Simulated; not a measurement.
Results of a calculation; reference values are marked as such.
Isoelectronic series with 28 electrons, each ion in its NIST ground configuration. Code: a radial shooting solver on a logarithmic mesh with Libxc functionals. Model: scalar-relativistic Kohn-Sham, r2SCAN, spin-unpolarised, spherical densities, finite nucleus; meta-GGA in the generalised Kohn-Sham scheme; Fermi nuclear charge, rms radius of each element as measured or else 0.836 A^(1/3) + 0.57 fm. Total energies (hartree) and mean radii <r> (bohr) (* marks an orbital that is empty in some or all of the ions):

Ni: configuration [Ar] 3d8 4s2; E (hartree) -1520.75208; 4s* 2.804; 3d 1.007; 3p 0.7785
Kr8+: configuration [Ar] 3d10; E (hartree) -2772.21977; 4s* 1.296; 3d 0.5402; 3p 0.5355
Ru16+: configuration [Ar] 3d10; E (hartree) -4436.43645; 4s* 0.8693; 3d 0.3732; 3p 0.3962
Te24+: configuration [Ar] 3d10; E (hartree) -6526.78332; 4s* 0.6577; 3d 0.2874; 3p 0.3132
Nd32+: configuration [Ar] 3d10; E (hartree) -9062.9555; 4s* 0.5280; 3d 0.2340; 3p 0.2582
Er40+: configuration [Ar] 3d10; E (hartree) -12070.8963; 4s* 0.4391; 3d 0.1974; 3p 0.2189
Os48+: configuration [Ar] 3d10; E (hartree) -15584.6610; 4s* 0.3739; 3d 0.1705; 3p 0.1894
Po56+: configuration [Ar] 3d10; E (hartree) -19648.8796; 4s* 0.3236; 3d 0.1499; 3p 0.1664
U64+: configuration [Ar] 3d10; E (hartree) -24322.5752; 4s* 0.2832; 3d 0.1336; 3p 0.1478
Fm72+: configuration [Ar] 3d10; E (hartree) -29689.0188; 4s* 0.2496; 3d 0.1204; 3p 0.1326
Hs80+: configuration [Ar] 3d10; E (hartree) -35862.8038; 4s* 0.2210; 3d 0.1094; 3p 0.1197

Timing: 11 timed runs behind this needed 0.07 to 0.09 s of wall time each (median 0.08 s), on one thread (processor not recorded).
